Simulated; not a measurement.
The numbers below are computed, except where a source is named.
Question: Species: Ac3+. Configuration: [Rn] (the NIST ground configuration). Level of theory: scalar-relativistic Kohn-Sham, exchange-only PBE, spin-polarised, spherical densities, point nucleus (a radial shooting solver on a logarithmic mesh with Libxc functionals). Some entries of the table are withheld. Estimate them.

orbital  occ.  eigenvalue (eV)  <r^2> (bohr^2)  <r> (bohr)
1s          2        -107147.1       0.0002867     0.01431
2s          2        -19796.94             (1)     0.06016
2p          6        -16619.18        0.003791     0.05562
3s          2        -4951.947         0.02758      0.1552
3p          6              (2)             (3)      0.1588
3d         10        -3253.653         0.02431      0.1442
4s          2        -1245.629          0.1286      0.3376
4p          6        -954.8801          0.1492         (4)
4d         10        -649.6206          0.1639      0.3774
4f         14        -321.1791          0.1688      0.3788
5s          2        -283.2556          0.5694      0.7138
5p          6        -195.5582          0.7266      0.8046
5d         10        -100.5486           1.049      0.9605
6s          2         -60.8660           2.818         (5)
6p          6              (6)           4.188       1.934

Answer: 
(1) 2s <r^2> (bohr^2): 0.004304
(2) 3p eigenvalue (eV): -4062.512
(3) 3p <r^2> (bohr^2): 0.02926
(4) 4p <r> (bohr): 0.3625
(5) 6s <r> (bohr): 1.590
(6) 6p eigenvalue (eV): -40.0053

Cost: the calculation behind this needed 0.3 s (wall time) on one thread (processor not recorded).
